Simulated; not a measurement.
Consider the formal exchange of groups at a B–Si bond: `CB(C)[SiH3]` + `BC` → `BCB(C)C` + SiH₄.

Isolated molecules relaxed with PBE0-D4/def2-TZVP; ΔE leaves out vibrations. CBS: MP2 limit from def2 TZ/QZ plus the TZ coupled-cluster correction, frozen cores. This one scheme is used for every species. DFT in def2-TZVPP. B3LYP here is the variant with VWN-RPA as its local correlation; programs differ in this. Each species was taken in one conformer, which may not be the lowest.

| level | ΔE (kJ/mol) | difference from CCSD(T)/CBS |
| --- | --- | --- |
| r2SCAN-D4 | -41.1 | 1.8 |
| B3LYP-D4 | -40.1 | 2.8 |
| B2PLYP | -42.2 | 0.7 |
| PBE | -33.8 | 9.1 |
| HF/def2-TZVPP | -40.7 | 2.2 |
| MP2/def2-TZVPP | -50.2 | -7.3 |
| CCSD/def2-TZVPP | -43.4 | -0.5 |
| CCSD(T)/def2-TZVPP | -44.4 | -1.5 |
| MP2/def2-QZVPP | -49.5 | -6.6 |
| HF/CBS(def2) | -41.4 | 1.5 |
| CCSD(T)/CBS | -42.9 | 0 |

Largest T1 diagnostic among the species: 0.011.

In def2-TZVPP, CCSD(T) changes the Hartree–Fock value by −3.7 kJ/mol (the triples alone add −1.0 kJ/mol) and MP2 changes it by −9.4 kJ/mol.

CCSD(T)/CBS has its own doubt, a few kJ/mol and more with outer-core shells, so smaller differences from it don't rank the levels.

Wall-clock times of runs on species here (5 to 15 atoms): PBE0-D4/def2-TZVPP single point (4 runs), 0.45 to 3.4 s each; CCSD(T)/def2-TZVPP single point (4 runs), 1 s to 15 min each. They ran on 2 to 4 threads of Arm Neoverse V1 or Arm Neoverse V2 (where recorded). Some hosts were shared, and the program was a development build.
